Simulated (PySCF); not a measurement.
F$_{3}$N, charge +1, doublet, at a GFN2-xTB geometry (a state made from the parent by changing its charge; the spin is typed, not shown lowest); PySCF with B3LYP/6-31G*, IEF-PCM(water).

This input is right and runs as meant.

Input for PySCF:
```python
from pyscf import gto, scf, dft, solvent

mol = gto.Mole()
mol.atom = '''
    F     1.21022460   -0.27133743   -0.04835838
    N    -0.00261128    0.00234968    0.24601791
    F    -0.36953559    1.18228890   -0.07900962
    F    -0.83865802   -0.91277900   -0.06397927
'''
mol.basis = '6-31g*'
mol.charge = 1
mol.spin = 1
mol.verbose = 4
mol.build()

mf = dft.UKS(mol)
mf.xc = 'b3lyp'
mf = mf.PCM()
mf.with_solvent.method = 'IEF-PCM'
mf.with_solvent.eps = 78.3553
mf.kernel()
```

It converges to -353.73532 Eh.

Edit:
```diff
 mf.with_solvent.method = 'IEF-PCM'
-mf.with_solvent.eps = 78.3553
+mf.with_solvent.eps = 1.78
 mf.kernel()
```

Task: What does the program do after this edit?

Result: The optical dielectric constant of water was typed for the static one. The run ends without an error, but with the wrong result: -353.67125 Eh against -353.73532 Eh for the correct input (40.20 kcal/mol).

Edit:
```diff
 mf = mf.PCM()
-mf.with_solvent.method = 'IEF-PCM'
+mf.with_solvent.method = 'IEFPCM-SMD'
 mf.with_solvent.eps = 78.3553
```

Task: What happens when this is run?

Result: The model's name is misspelt. The program stops before any SCF cycle: `RuntimeError: Unknown implicit solvent model: IEFPCM-SMD`.

Edit:
```diff
 mf.with_solvent.method = 'IEF-PCM'
-mf.with_solvent.eps = 78.3553
+mf.with_solvent.eps = 'water'
 mf.kernel()
```

Task: Predict the outcome of the edited job.

Result: Eps was given the solvent's name. The program stops before any SCF cycle: `TypeError: unsupported operand type(s) for -: 'str' and 'float'`.
